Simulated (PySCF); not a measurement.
Computed with PBE-D3(BJ)/def2-TZVP // PBE-D3(BJ)/def2-SVP in PySCF 2.14.0. Gas-phase values, no solvent. 

Reference species: [W(Cl)6] (neutral, multiplicity 1).

| Quantity | Value |
|---|---|
| coordination number | 6 |
| mean distance from the central atom to its bonded neighbours | 2.320 Å |

Changed species: [W(Cl)(CH3)5] (5 of 6 Cl replaced by CH3; the reference has 0 of 6 Cl replaced by CH3).

Q: What does the change do to the coordination number and mean distance from the central atom to its bonded neighbours?

A: the coordination number hardly moves; the mean distance from the central atom to its bonded neighbours falls by 0.123 Å, to 2.197 Å.
